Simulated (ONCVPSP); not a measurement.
**Dy: ONCV pseudisation with LDA (Perdew-Zunger), scalar-relativistic reference atom.**

Input for ONCVPSP 4.0.1:

```
# ATOM AND REFERENCE CONFIGURATION
# atsym  z   nc   nv     iexc    psfile
  Dy 66.00    8    5        3      upf
#
#   n    l    f
    1    0    2.00
    2    0    2.00
    2    1    6.00
    3    0    2.00
    3    1    6.00
    3    2   10.00
    4    0    2.00
    4    1    6.00
    4    2   10.00
    4    3   10.00
    5    0    2.00
    5    1    6.00
    6    0    2.00
#
# PSEUDOPOTENTIAL AND OPTIMIZATION
# lmax
    3
#
#   l,   rc,      ep,       ncon, nbas, qcut
    0    2.05    0.00    3    6    7.10
    1    1.65    0.00    4    9    4.40
    2    0.60    0.00    4    7   15.80
    3    1.10    0.00    3    7   15.30
#
# LOCAL POTENTIAL
# lloc, lpopt,  rc(5),   dvloc0
    4    5    0.50    0.00
#
# VANDERBILT-KLEINMAN-BYLANDER PROJECTORs
# l, nproj, debl
    0    3    1.20
    1    2    2.40
    2    2    1.10
    3    2    3.20
#
# MODEL CORE CHARGE
# icmod, fcfact, rcfact
    0    0.00    0.00
#
# LOG DERIVATIVE ANALYSIS
# epsh1, epsh2, depsh
   -7.00    5.00    0.04
#
# OUTPUT GRID
# rlmax, drl
    6.00    0.01
#
# TEST CONFIGURATIONS
# ncnf
    4
# nvcnf
#   n    l    f
    5
    4    2   10.00
    4    3   10.00
    5    0    2.00
    5    1    6.00
    6    0    1.00
#
    5
    4    2   10.00
    4    3   10.00
    5    0    2.00
    5    1    6.00
    6    0    0.00
#
    5
    4    2   10.00
    4    3    9.00
    5    0    2.00
    5    1    6.00
    6    0    0.00
#
    6
    4    2   10.00
    4    3   10.00
    5    0    2.00
    5    1    6.00
    6    0    0.00
    6    1    1.00
#
```

Command:

```bash
oncvpsp.x < Dy.dat > Dy.out
```

Resulting log (shortened: citation, most of the input echo, consistency checks and plot data are left out):

```
ONCVPSP  (Optimized Norm-Conservinng Vanderbilt PSeudopotential)
scalar-relativistic version 4.0.1

sratom123: lschfb convergence ERROR n,l,iter=   4   3   4
```

The run stopped because the all-electron bound-state solver failed for one shell.

The run took about 0.06 s on one core of a shared server CPU.
